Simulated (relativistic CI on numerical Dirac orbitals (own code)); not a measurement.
**One change at a time: Ts59+**

Base calculation: Dirac-Coulomb-Breit CI, KLI orbitals optimised for each configuration, QED by a radiative potential, unscaled Slater integrals.

Configuration list (outside the closed core [Ar] 3d10): 4s2 4p6 4d10 4f12, 4s2 4p6 4d9 4f13, 4s2 4p6 4d10 4f11 5s, 4s2 4p6 4d8 4f14, 4s2 4p6 4d10 4f10 5s2, 4s2 4p5 4d10 4f13, 4s2 4p6 4d10 4f11 5p, 4s2 4p6 4d10 4f10 5s 5p, 4s2 4p6 4d9 4f12 5s, 4s2 4p6 4d8 4f13 5s, 4s2 4p4 4d10 4f14, 4s 4p6 4d10 4f13, 4s2 4p6 4d10 4f11 5f, 4s2 4p5 4d10 4f11 5s2, 4p6 4d10 4f14, 4s 4p6 4d9 4f14. Levels of other configurations are missing.

Variants: (1) P86 correlation estimate; (2) one mean potential for all configurations. Shifts of the energy above 4s2 4p6 4d10 4f12 3H_6, in eV, for the lowest level and the first level of each name with at least 55 % of one term (blank where a level changes its place among those of its configuration and J or its character, or is not in the variant):

```tsv
Level	Base	Δ(1)	Δ(2)
4s2 4p6 4d10 4f12 3H_6	0.000	0.000	0.000
4s2 4p6 4d10 4f12 3F_4	2.192	0.000	+0.001
4s2 4p6 4d10 4f12 3H_5	47.938	0.000	-0.035
4s2 4p6 4d10 4f12 3F_3	51.755	0.000	-0.035
4s2 4p6 4d10 4f12 3P_2	59.675	0.000	-0.035
4s2 4p6 4d10 4f12 1I_6	61.039	0.000	-0.036
4s2 4p6 4d10 4f12 3P_1	65.069	0.000	-0.034
4s2 4p6 4d10 4f12 3H_4	98.527	0.000	-0.071
4s2 4p6 4d10 4f11 5s 5I°_8	492.299	+1.522	-0.498
4s2 4p6 4d10 4f11 5s 3D°_3	512.767	+1.522	-0.568
4s2 4p6 4d10 4f11 5s 5I°_7	540.565	+1.522	-0.356
4s2 4p6 4d10 4f11 5s 3P°_0	556.350	+1.522	-0.421
4s2 4p6 4d9 4f13 3H°_6	557.348	+0.128	+0.057
4s2 4p6 4d10 4f11 5s 3I°_6	557.546	+1.522	-0.416
4s2 4p6 4d10 4f11 5s 3L°_9	558.812	+1.522	-0.415
4s2 4p6 4d10 4f11 5s 1I°_6	558.989	+1.522	-0.410
4s2 4p6 4d9 4f13 3F°_4	560.092	+0.129	+0.044
4s2 4p6 4d10 4f11 5s 5D°_4	560.388	+1.521	-0.430
4s2 4p6 4d9 4f13 1D°_2	571.614	+0.128	+0.049
```

At this charge energies of transitions that change n are usually good to better than 1 %, and those within a shell (Δn = 0) to a few per cent.

Ionisation energy from the two ground configurations alone: base 3771.99 eV; P86 correlation estimate 3774.46 eV.

LS names give the leading component of a level, which can be under half, so a name can repeat, a term be missing and a line seem to break the LS rules.

Run times: 3 timed runs behind this needed 1.3 to 1.7 s of wall time each, on one thread (processor not recorded).
